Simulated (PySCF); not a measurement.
A mixed set of molecules. Computed, not measured: TDDFT CAM-B3LYP/def2-SVPD, vertical, gas phase, core orbitals frozen in the response in PySCF 2.14.0, density-fitted response routines. Geometries: GFN2-xTB; one conformer of each isolated species. Triplets are in the Tamm–Dancoff approximation. Ions are computed without counter-ions or solvent.

Problem. Rank by computed HOMO–LUMO gap, lowest first.
A. `CO/C(C)=C\C(=O)F`
B. `C#C[C@H](F)C(F)F`
C. `CS(C)=O`
D. `C#C[Si@@H](CC#N)[SiH2]N`
E. `C[SiH2][Si@]1(O)CN[SiH2]1`
F. `CN1C=CN(C)[PH]1=S`
G. `N#[O+]`
H. `p1cpc(pc1)CC`

Solution. H (6.94 eV), F (7.97 eV), E (8.17 eV), A (8.41 eV), D (9.10 eV), C (9.26 eV), B (10.82 eV), G (15.28 eV).

```
                   SMILES  gap (eV)  first f ≥ 0.01 (nm)  α (au)  HOMO (eV)  S1 (eV)      S1 mainly
               CCc1pcpcp1      6.94                  322   133.6      -8.36     3.78      H→L (65%)
        CN1C=CN(C)[PH]1=S      7.97                  256   106.6      -6.81     4.85    H→L+1 (87%)
C[SiH2][Si@]1(O)CN[SiH2]1      8.17                  224   117.5      -7.97     5.14      H→L (80%)
         CO/C(C)=C\C(=O)F      8.41                  222    72.4      -8.57     5.33    H-1→L (93%)
  C#C[Si@@H](CC#N)[SiH2]N      9.10                  199   108.1      -8.82     5.89      H→L (49%)
                  CS(C)=O      9.26                  205    52.3      -8.16     6.06    H→L+2 (54%)
         C#C[C@H](F)C(F)F     10.82                  148    48.6     -10.11     6.25      H→L (87%)
                   N#[O+]     15.28                  123     6.9     -27.02    10.06  H→L/L+1 (98%)
```

H and L stand for HOMO and LUMO. A slash joins orbitals within 0.01 eV of each other, whose weights are summed (≥ marks a lower bound).

- `CCc1pcpcp1`: Löwdin shares by element: HOMO carbon 47% or more, phosphorus 19% or more (atoms not listed hold the other 34%); LUMO phosphorus 42% or more, carbon 35% or more (atoms not listed hold the other 23%).
- `CN1C=CN(C)[PH]1=S`: Löwdin shares by element: HOMO carbon 39% or more, nitrogen 36% (atoms not listed hold the other 25%); LUMO carbon 33% or more, sulfur 12% (atoms not listed hold the other 55%).
- `C[SiH2][Si@]1(O)CN[SiH2]1`: Löwdin shares by element: HOMO nitrogen 54%, carbon 12% or more, silicon 10% or more, hydrogen 5% or more (atoms not listed hold the other 18%); LUMO silicon 57%, oxygen 8% (atoms not listed hold the other 35%).
- `CO/C(C)=C\C(=O)F`: Löwdin shares by element: HOMO carbon 51% or more, oxygen 29% (atoms not listed hold the other 20%); LUMO carbon 58% or more, oxygen 15% or more (atoms not listed hold the other 26%).
- `C#C[Si@@H](CC#N)[SiH2]N`: Löwdin shares by element: HOMO nitrogen 57% or more, silicon 15% or more, hydrogen 15% or more; LUMO silicon 37%, carbon 20% or more (atoms not listed hold the other 44%).
- `CS(C)=O`: Löwdin shares by element: HOMO oxygen 50%, sulfur 32%, carbon 15%; LUMO sulfur 34%, carbon 27%, hydrogen 10% or more (atoms not listed hold the other 29%).
- `C#C[C@H](F)C(F)F`: Löwdin shares by element: HOMO carbon 88%; LUMO carbon 64% or more, fluorine 13% or more (atoms not listed hold the other 23%).
- `N#[O+]`: Löwdin shares by element: HOMO nitrogen 72%, oxygen 28%; LUMO (one of a set within 0.03 eV) nitrogen 58%, oxygen 42%.

Timing: 8 timed runs behind this (TDDFT CAM-B3LYP/def2-SVPD; inputs of 2 to 18 atoms) took 0.5 s to 2.8 min of wall time each (median 1.8 min), on one thread of Arm Neoverse N1 (where recorded). Some hosts were shared, so the times are rough.
